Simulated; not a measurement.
Al(NH3)Me3 (C3H12AlN). Total charge 0; singlet. Geometry PBE-D4/def2-SVP, basis def2-TZVP.

| atom | x (Å) | y (Å) | z (Å) |
| --- | --- | --- | --- |
| Al1 | 0.128 | -0.027 | -0.246 |
| C2 | -1.415 | -0.619 | -1.362 |
| C3 | 1.488 | -1.404 | 0.234 |
| C4 | 0.771 | 1.844 | -0.497 |
| N5 | -0.839 | 0.178 | 1.615 |
| H6 | -1.588 | 0.884 | 1.582 |
| H7 | -0.185 | 0.466 | 2.357 |
| H8 | -1.272 | -0.705 | 1.922 |
| H9 | -1.101 | -0.765 | -2.419 |
| H10 | -2.248 | 0.119 | -1.394 |
| H11 | -1.850 | -1.591 | -1.038 |
| H12 | 2.105 | -1.671 | -0.653 |
| H13 | 1.044 | -2.360 | 0.591 |
| H14 | 2.208 | -1.064 | 1.012 |
| H15 | 1.462 | 2.187 | 0.306 |
| H16 | -0.051 | 2.590 | -0.564 |
| H17 | 1.343 | 1.937 | -1.447 |

| run | HOMO (eV) | LUMO (eV) |
| --- | --- | --- |
| A | -5.78 | -0.27 |
| B | -6.97 | 0.31 |
| C | -6.79 | -0.16 |
| D | -5.52 | -0.99 |
| E | -9.06 | 1.24 |
| F | -5.64 | -1.09 |

Question: The runs used LDA (SPW92), PBE, PBE0, r2SCAN, r2SCAN0, ωB97M-V. Estimate which is which.

Answer: A r2SCAN (0 % exact exchange); B r2SCAN0 (25 % exact exchange); C PBE0 (25 % exact exchange); D PBE (0 % exact exchange); E ωB97M-V (range-separated); F LDA (SPW92) (0 % exact exchange). Exact exchange lowers occupied and raises empty levels; among semilocal functionals meta-GGAs tend to open the gap a little, and such runs are hard to tell apart. The gap grows from 4.54 eV (PBE) to 10.30 eV (ωB97M-V).

Cost: 6 timed runs behind this (inputs of 17 atoms) took 2.3 to 16 s of wall time each (median 7 s), on 4 threads of Arm Neoverse N1. Among them: PBE-D4/def2-TZVP single point, 4.5 s; wB97M-V/def2-TZVP single point, 16 s. Launch command: `dft run in.yaml --threads 4 --pin off --events-out ev --progress --plain --max-ram 4787MiB`. This isn't a like-for-like benchmark. The hosts were shared, and the program was a development build.
